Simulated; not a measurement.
Isomers of C$_{3}$H$_{7}$NSi, relaxed with PBE0-D4/def2-TZVP; electronic energies, one conformer each and not always the lowest. Functionals use def2-TZVPP; CBS adds triple-zeta CCSD(T) − MP2 to the MP2 limit of def2-TZVPP and def2-QZVPP.

**Question.** Order them by energy at frozen-core CCSD(T)/CBS, lowest first. (Best estimate.)
A. `C=C1[SiH2]N1C`
B. `C[SiH2]C1C=N1`
C. `CC[SiH2]C#N`
D. `CC([SiH3])=C=N`
E. `C[SiH](C)C#N`
F. `NC1=C[SiH2]C1`
G. `[SiH3]N=C1CC1`
H. `C=C[SiH]1CN1`

**Answer.** E (0.0 kJ/mol), C (58.7 kJ/mol), F (143.1 kJ/mol), D (198.5 kJ/mol), H (205.8 kJ/mol), G (234.3 kJ/mol), A (251.6 kJ/mol), B (265.5 kJ/mol).

**Question.** How do B3LYP, ωB97M-V, B3LYP-D4, HF/CBS(def2) place them (kJ/mol, against `C[SiH](C)C#N`)? (Best estimate.)

**Answer.** Computed: 
| isomer | B3LYP | ωB97M-V | B3LYP-D4 | HF/CBS(def2) |
| --- | --- | --- | --- | --- |
| `CC[SiH2]C#N` | 58.8 | 60.8 | 58.6 | 55.7 |
| `NC1=C[SiH2]C1` | 142.2 | 134.8 | 138.2 | 166.5 |
| `CC([SiH3])=C=N` | 174.0 | 190.7 | 172.2 | 202.7 |
| `C=C1[SiH2]N1C` | 236.0 | 244.6 | 232.7 | 275.3 |
| `C[SiH2]C1C=N1` | 263.6 | 261.6 | 262.7 | 292.9 |
| `[SiH3]N=C1CC1` | 216.5 | 223.2 | 215.9 | 235.0 |
| `C=C[SiH]1CN1` | 203.5 | 202.3 | 200.6 | 235.7 |

B3LYP here is the variant with VWN-RPA as its local correlation; programs differ in this.

Wall times of runs on species here (12 atoms): PBE0-D4/def2-TZVPP single point (8 runs), 1.2 to 2.9 s each; PBE0-D4/def2-TZVP vibrational analysis (6 runs), 71 s to 2.8 min each. They ran on 4 threads of various Arm Neoverse and Intel Xeon processors (where recorded). Some hosts were shared, so the times are rough. The program was a development build.
